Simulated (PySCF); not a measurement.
H2BO3, charge -1, singlet, at a GFN2-xTB geometry (a state made from the parent by changing its charge) (in this run its highest filled SCF level lies above zero, so its values depend strongly on the basis, on diffuse functions most of all); CCSD/STO-3G (PySCF).

Starting point, a job that works:

Here is a job for PySCF.
```python
from pyscf import gto, scf, cc

mol = gto.M(
    atom='''
O     1.38853713   -0.51590583    0.01051031
B     0.20908749   -0.07768568    0.00158265
O    -1.00172711   -0.92452147   -0.01805196
O    -0.15521681    1.35437970    0.00929466
H    -1.79094674   -0.38149600   -0.00178848
H    -1.10723642    1.45830523   -0.02014885
''',
    basis='sto-3g',
    charge=-1,
    verbose=4,
)

mf = scf.RHF(mol)
mf.kernel()

mycc = cc.CCSD(mf)
mycc.kernel()
print('E(CCSD) = %.10f' % mycc.e_tot)
```

It converges to -247.18714 Eh.

Edit:
```diff
 mf = scf.RHF(mol)
-mf.kernel()
```

Q: Predict the outcome of the edited job.

A: The SCF wasn't run ahead of the correlated step. The program accepts it and gives the same energy as the correct input, -247.18714 Eh, so here the slip does no harm.

Edit:
```diff
 mf = scf.RHF(mol)
+mf.max_cycles = 200
+mf.conv_tol = 1e-2
 mf.kernel()
```

Q: What happens when this is run?

A: mf.max_cycles is no attribute (max_cycle is), and conv_tol is loose. The run ends without an error and gives nearly the same energy, 26.5 µEh from the correct input's -247.18714 Eh.

Edit:
```diff
     charge=-1,
+    max_memory=4,
 )
```

Q: Predict the outcome of the edited job.

A: max_memory was typed in GB, but PySCF reads MB. The program accepts it and gives the same energy as the correct input, -247.18714 Eh, so here the slip does no harm.

Edit:
```diff
     charge=-1,
+    unit='Bohr',
 )
```

Q: Predict the outcome of the edited job.

A: unit='Bohr' was typed over coordinates in ångström. The run ends without an error, but with the wrong result: -239.41264 Eh against -247.18714 Eh for the correct input (7.77 Eh). Signs: nuclear repulsion 198.92 Eh in place of 105.26 Eh.
